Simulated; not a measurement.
Question: Coherent X-ray form factor from a spherical all-electron density. All-electron calculation, non-relativistic Kohn-Sham, PBE, spin-polarised, spherical densities, point nucleus. Program: a radial shooting solver on a logarithmic mesh with Libxc functionals.

| sin(theta)/lambda (1/angstrom) | f0 (electrons) |
|---|---|
| 0.05 | 88.372 |
| 0.1 | 84.569 |
| 0.15 | 80.163 |
| 0.2 | 75.741 |
| 0.25 | 71.427 |
| 0.3 | 67.352 |
| 0.4 | 60.213 |
| 0.5 | 54.228 |
| 0.6 | 49.017 |
| 0.8 | 40.510 |
| 1 | 34.167 |
| 1.25 | 28.002 |
| 1.5 | 22.993 |
| 2 | 16.395 |

The species is in the configuration that NIST lists as its ground one. Which atom or ion scatters so?

Answer: The protactinium ion Pa+, [Rn] 5f2 7s2. Extrapolating in s^2 from the first two rows gives f0(0) = 89.6, near the electron count 90; among species with that count, the fall with angle is slower the higher Z, and the table is that of Z = 91; from so few rows the species is fixed only to a neighbour or two.

Cost: the run behind this took 0.31 s of wall time on one thread (processor not recorded).
